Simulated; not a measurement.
# Relaxing a trial structure of CH4AlF2Sn+

The starting geometry of this gas-phase singlet was optimised with GFN2-xTB.

```xyz
9

C     0.8937   -2.5452    1.5291
Al   -0.0695   -3.9969    0.5593
F    -1.6276   -0.1974    0.7580
F    -0.6034   -3.1139   -0.8406
Sn   -0.8122   -0.6039   -1.0637
H     0.1330   -1.8385    1.9180
H     1.4837   -1.9802    0.7716
H     1.5600   -2.7920    2.3582
H    -0.6136   -5.4065    0.4942
```

Problem. Predict what it relaxes into with PBE-D3(BJ)/def2-SVP.

Solution. A new bond forms, giving a structure with F3 bridging Sn5 and Al2, F4 bridging Sn5 and Al2, given below by its coordinates. Distances that change by over a tenth: Al2–F4 (1.74 → 1.95 Å), F4–Sn5 (2.53 → 2.09 Å). Contacts that close: Al2–F3 (4.11 → 1.95 Å).

The energy falls by 1.05 eV over 40 steps:

| step | E − E(last) (eV) |
| --- | --- |
| 1 | 1.046 |
| 5 | 0.552 |
| 10 | 0.446 |
| 14 | 0.027 |
| 18 | 0.010 |
| 23 | 0.008 |
| 27 | 0.006 |
| 31 | 0.002 |
| 36 | 0.000 |
| 40 | 0.000 |

Final geometry (Å):

```yaml
atoms:
  - { symbol: C, position_ang: [1.1181, -2.4873, 1.6839] }
  - { symbol: Al, position_ang: [-0.2764, -3.1783, 0.5394] }
  - { symbol: F, position_ang: [-1.8111, -1.9739, 0.6507] }
  - { symbol: F, position_ang: [-0.1815, -2.2406, -1.1729] }
  - { symbol: Sn, position_ang: [-1.8313, -0.9587, -1.1754] }
  - { symbol: H, position_ang: [1.2267, -1.3844, 1.6261] }
  - { symbol: H, position_ang: [2.1005, -2.9332, 1.4210] }
  - { symbol: H, position_ang: [0.9214, -2.7475, 2.7454] }
  - { symbol: H, position_ang: [-0.9222, -4.5705, 0.1659] }
```

Frequencies at the end are all real (lowest 58 cm⁻¹). Atoms past krypton carry core potentials, without spin–orbit terms. Run with an electronic-structure code, 98 s on 2 threads of Intel(R) Xeon(R) Platinum 8375C CPU @ 2.90GHz (Ice Lake), on a shared host.
